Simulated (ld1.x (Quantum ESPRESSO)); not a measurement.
LDA (PZ) PAW dataset for Zn (Z = 30), scalar-relativistic all-electron reference.

- Element: zinc (Zn)
- Generator: ld1.x (Quantum ESPRESSO) 7.5
- Type: PAW
- Functional: LDA (PZ)
- Relativity: scalar-relativistic
- Frozen core: [Ne]
- Valence charge: 20
- Reference configuration: 3s2 3p6 3d10 4s2 4p0
- Partial waves: 3s (bound): rcut 1.25, rcutus 1.40 bohr; 4s (bound): rcut 1.25, rcutus 1.40 bohr; 3p (bound): rcut 1.05, rcutus 1.35 bohr; 4p (bound, empty): rcut 1.05, rcutus 1.35 bohr; 3d (bound): rcut 1.20, rcutus 1.50 bohr; 3d channel at -0.35 Ry: rcut 1.20, rcutus 1.50 bohr
- Local potential: all-electron potential smoothed inside 1.00 bohr (lloc = -1)
- Core correction: Bessel-smoothed model core inside 1.15 bohr
- Augmentation charge: BG, radius 0.90 bohr

Results:

- Configuration tests: test run stopped at test 6 of 9 (negative rho)
- Lowest eigenvalue of the overlap operator: -47.69 (p channel); it is negative, so in a basis up to 400 Ry S is not positive definite and the file is unfit for use

The ghost test of this file was not conclusive. Its overlap operator is not positive definite in a basis up to 400 Ry (lowest eigenvalue s -0.06, p -47.69), so the file is unfit for use: the generalised eigenproblem breaks down once the basis is large enough, and its test numbers describe a broken file.

Generation and tests took about 5 s on one core of a shared server CPU.
